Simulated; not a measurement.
The thorium ion Th4+, 86 electrons, occupied as [Rn] (the NIST ground configuration). Method: Dirac Kohn-Sham, PBE, spin-unpolarised, spherical densities, point nucleus; computed with a radial shooting solver on a logarithmic mesh with Libxc functionals.

Unscreened Slater integrals over Kohn-Sham orbitals (cm^-1). Large and small components are both included.

integral,value
"F0(6p3/2,6p3/2)",105820
"F2(6p3/2,6p3/2)",58398
"F0(6p3/2,6p1/2)",111050
"G2(6p3/2,6p1/2)",58367
"F0(6p3/2,6s1/2)",115340
"G1(6p3/2,6s1/2)",69944
"F0(6p3/2,5d5/2)",128260
"F2(6p3/2,5d5/2)",43536
"G1(6p3/2,5d5/2)",12967
"G3(6p3/2,5d5/2)",12504
"F0(6p1/2,6p1/2)",117610
"F0(6p1/2,6s1/2)",123110
"G1(6p1/2,6s1/2)",84786
"F0(6p1/2,5d5/2)",140230
"G3(6p1/2,5d5/2)",18593
"F0(6s1/2,6s1/2)",129780
"F0(6s1/2,5d5/2)",151690
"G2(6s1/2,5d5/2)",28419
"F0(5d5/2,5d5/2)",209760
"F2(5d5/2,5d5/2)",111290
"F4(5d5/2,5d5/2)",75698

Timing: the run behind this needed 0.2 s on one thread (processor not recorded).
